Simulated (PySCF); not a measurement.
Molecule: SMILES BC#CC#CC, C$_{5}$H$_{5}$B.

Atoms are numbered as in `[BH2:1][C:2]#[C:3][C:4]#[C:5][CH3:6]` (H(Xn): hydrogen on atom n).

Geometry PBE0-D3(BJ)/def2-SVP throughout; GIAO in PySCF 2.14.0 with density-fitted response routines, gas phase, one conformer, non-relativistic; equivalent atoms averaged; functional PBE0.

For orientation, aug-cc-pVDZ gives these absolute shieldings σ: B1 49.5, C3 60.8, C5 89.0, C2 112.1, C4 132.8, C6 187.8, H(B1) 24.53, H(C6) 29.06 ppm.

A run gave: B1 31.5, C3 35.0, C5 66.6, C2 93.0, C4 113.7, C6 177.4, H(B1) 24.71, H(C6) 29.10 ppm (absolute shieldings σ).

Which basis set was used in that run?
A. pcSseg-1
B. IGLO-III
C. 6-31G*
D. def2-TZVP

## Answers

B. C3 tells them apart best: IGLO-III gives 35.0, def2-TZVP gives 41.3, 6-31G* gives 61.5, pcSseg-1 gives 37.0 ppm.

Run times: 5 timed runs behind this (inputs of 11 atoms) needed 7 to 28 s of wall time each (median 18 s), on one thread of Arm Neoverse V2. The hosts were shared, so the times are rough.
